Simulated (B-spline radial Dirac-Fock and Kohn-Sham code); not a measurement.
Calculated with a radial B-spline solver, using relaxed Dirac-Fock hole states (ΔSCF) with Breit and QED corrections and a finite nucleus. Free atoms and ions in their tabulated ground configurations, energies from the vacuum level.

Question: Order these levels by binding energy, lowest first.
A. Kr 2p3/2
B. Dy 3d5/2
C. Sg³⁺ 4p1/2
D. Hs²⁺ 4p1/2
E. Lu²⁺ 3p3/2
F. Mg⁴⁺ 1s

Answer: B (1298.0 eV), F (1419.0 eV), A (1679.3 eV), E (2054.8 eV), C (2255.5 eV), D (2425.2 eV).
